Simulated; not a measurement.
Valence configurations of the mendelevium ion Md+ (all share [Rn]). All-electron calculation, scalar-relativistic Kohn-Sham, PBE, spin-unpolarised, spherical densities, finite nucleus; Fermi nuclear charge, rms radius 5.89 fm (estimated from 0.836 A^(1/3) + 0.57 fm). Program: a radial shooting solver on a logarithmic mesh with Libxc functionals. Energies are relative to 5f13 7s1; eigenvalues in eV.

valence	E (eV)	e(5f)	e(6d)	e(7p)	e(7s)
5f13.5 7s0.5	-0.850	-9.535	-	-	-8.897
5f13 7s1	0.000	-12.342	-	-	-9.654
5f13 7s0.5 7p0.5	2.270	-13.281	-	-5.638	-10.233
5f13 6d1	3.584	-11.532	-5.672	-	-
5f13 7p1	4.586	-14.197	-	-6.105	-
5f12 7s2	5.002	-18.469	-	-	-11.171
5f12 6d1 7s1	7.991	-17.184	-7.522	-	-10.611
5f11.5 6d1 7s1.5	11.905	-20.260	-8.562	-	-11.286
5f11 7s1 7p2	27.288	-28.524	-	-8.161	-14.565
5f10.5 6d1 7s1.5 7p1	29.637	-28.516	-12.133	-7.395	-13.651

NIST lists [Rn] 5f13 7s1 as the ground configuration; this level of theory puts 5f13.5 7s0.5 lower, by 0.850 eV. The energies are those of spherical spin-averaged densities, not of single terms.

Run times: 10 timed runs behind this took 0.14 to 0.16 s of wall time each (median 0.15 s), on one thread (processor not recorded).
